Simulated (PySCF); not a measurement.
Choosing a molecule for a target property.

Each SMILES stands for a single optimised conformer of the isolated species, non-relativistic unless stated. Electronic properties by PySCF.

The conformers computed, where there is a choice (atom-mapped SMILES and torsion angles):
- `[CH3:1][CH2:2][CH2:3][C:4](=[O:5])[O:6][SiH3:7]`: C1–C2–C3–C4 180°, C2–C3–C4–O5 0°, C3–C4–O6–Si7 180°
- `[CH3:1][CH:2]([CH3:3])[SiH:4]([PH2:5])[PH2:6]`: C1–C2–Si4–P5 57°, H–P5–Si4–C2 171°, H–P5–Si4–C2 -96°, H–P6–Si4–C2 -69°, H–P6–Si4–C2 24°
- `[CH:1]#[C:2][C@H:3]([CH2:4][CH3:5])[C:6]([F:7])([F:8])[F:9]`: C2–C3–C4–C5 66°, C2–C3–C6–F7 63°
- `[CH2:1]=[C:2]=[C:3]([CH3:4])[CH2:5][C:6]([F:7])([F:8])[F:9]`: C2–C3–C5–C6 90°, C3–C5–C6–F7 61°
- `[CH3:1][C@@H:2]([F:3])[CH2:4][CH2:5][S@:6]([CH3:7])=[O:8]`: C1–C2–C4–C5 -179°, C2–C4–C5–S6 -178°, C4–C5–S6–C7 176°

(1) Wanted: HOMO energy above -7.4 eV (PBE0/def2-SVPD) and lowest singlet excitation above 5.8 eV (TDDFT PBE0/def2-SVPD), at GFN2-xTB geometries. Which candidate meets both?
A. `C=C=C(C)CC(F)(F)F`
B. `CC(C)[SiH](P)P`
C. `C#C[C@H](CC)C(F)(F)F`
D. `CCCC(=O)O[SiH3]`

(2) Wanted: static isotropic polarisability above 85 au (PBE0/def2-SVPD) and dipole moment above 1.5 D (PBE0/def2-SVPD), at GFN2-xTB geometries. Which candidate meets both?
A. `F[C@H](C)CC[S@](C)=O`
B. `C(C)[C@H](C(F)(F)F)C#C`
C. `CC(C)[SiH](P)P`
D. `CCCC(=O)O[SiH3]`

(3) Wanted: electronic spatial extent ⟨r²⟩ about the centre of nuclear charge above 1400 bohr² (PBE0/def2-SVPD) and lowest triplet excitation (Tamm–Dancoff) below 5.2 eV (TDA PBE0/def2-SVPD), at GFN2-xTB geometries. Which candidate meets both?
A. `C=C=C(C)CC(F)(F)F`
B. `CC(C)[SiH](P)P`
C. `C[C@@H](F)CC[S@](C)=O`
D. `CCCC(=O)O[SiH3]`

Answers

(1) B. Computed values:
```csv
species,HOMO energy,lowest singlet excitation
C#C[C@H](CC)C(F)(F)F,-8.32 eV,6.70 eV
CCCC(=O)O[SiH3],-8.19 eV,5.89 eV
C=C=C(C)CC(F)(F)F,-7.43 eV,5.73 eV
CC(C)[SiH](P)P,-7.28 eV,6.00 eV
```

(2) A. Computed values:
```
               species  static isotropic polarisability  dipole moment
C(C)[C@H](C(F)(F)F)C#C                          71.4 au         2.46 D
       CCCC(=O)O[SiH3]                          80.8 au         1.73 D
  F[C@H](C)CC[S@](C)=O                          89.5 au         2.04 D
        CC(C)[SiH](P)P                         118.7 au         1.20 D
```

(3) C. Computed values:
```
              species  electronic spatial extent ⟨r²⟩ about the centre of nuclear charge  lowest triplet excitation (Tamm–Dancoff)
    C=C=C(C)CC(F)(F)F                                                         1274 bohr²                                   4.49 eV
       CC(C)[SiH](P)P                                                         1345 bohr²                                   5.44 eV
      CCCC(=O)O[SiH3]                                                         1451 bohr²                                   5.34 eV
C[C@@H](F)CC[S@](C)=O                                                         1746 bohr²                                   5.10 eV
```

Time and hardware: 5 timed runs behind this (TDDFT PBE0/def2-SVPD; inputs of 16 to 19 atoms) took 44 s to 2.1 min of wall time each (median 59 s), on one thread of various Arm Neoverse and Intel Xeon processors (where recorded). Some hosts were shared, so the times are rough.
